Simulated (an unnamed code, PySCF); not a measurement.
C2H8ClNSi, SMILES C[C@H](N)[SiH2]Cl. Atoms are numbered in the order given.

```xyz
13

C     -2.0123     1.3681     0.5711
C     -1.2005     0.1505     0.1183
N     -1.2329    -0.8860     1.1488
Si     0.6036     0.6496    -0.1610
Cl     1.6853    -1.0878    -0.6021
H     -1.6340     1.7567     1.5299
H     -3.0709     1.0932     0.7219
H     -1.9888     2.1777    -0.1762
H     -1.5989    -0.1807    -0.8681
H     -0.7047    -1.7066     0.8514
H     -2.1915    -1.1967     1.3157
H      1.1951     1.2677     1.0539
H      0.7268     1.5717    -1.3237
```
Charge 0, spin multiplicity 1.

Coordinates come from a B3LYP-D3(BJ)/def2-SVP optimisation. The structure was generated by enumeration; whether it is a known compound was not checked. One conformer was computed; it need not be the lowest.

Two levels are set side by side: PBE-D3(BJ)/def2-SVP (unnamed code) and B3LYP-D3(BJ)/def2-SVP (unnamed code). Each level has its own optimised geometry; the coordinates shown are those of the second. Frequencies come from the Hessian of PySCF at each geometry. Differences are taken from unrounded values.

| quantity | B3LYP-D3(BJ) | PBE-D3(BJ) | PBE-D3(BJ) minus B3LYP-D3(BJ) |
|---|---|---|---|
| mean bond length (Å) | 1.368 | 1.376 | 0.008 |
| bond C1–C2 (Å) | 1.532 | 1.533 | 0.001 |
| bond C2–N3 (Å) | 1.462 | 1.463 | 0.001 |
| bond C2–Si4 (Å) | 1.893 | 1.901 | 0.008 |
| bond Si4–Cl5 (Å) | 2.094 | 2.097 | 0.004 |
| bond C1–H6 (Å) | 1.102 | 1.109 | 0.008 |
| bond C1–H7 (Å) | 1.104 | 1.112 | 0.008 |
| bond C1–H8 (Å) | 1.102 | 1.109 | 0.007 |
| bond C2–H9 (Å) | 1.114 | 1.124 | 0.010 |
| bond N3–H10 (Å) | 1.020 | 1.029 | 0.008 |
| bond N3–H11 (Å) | 1.021 | 1.030 | 0.008 |
| bond Si4–H12 (Å) | 1.486 | 1.500 | 0.014 |
| bond Si4–H13 (Å) | 1.489 | 1.503 | 0.014 |
| highest harmonic wavenumber (cm⁻¹) | 3557 | 3472 | -85 |
| mean harmonic wavenumber (cm⁻¹) | 1348 | 1310 | -38 |
| zero-point energy (kcal/mol) | 63.61 | 61.81 | -1.80 |

GGA bonds tend to be longer and softer than those of functionals with exact exchange. Differences between two approximate levels are no errors against the true value.
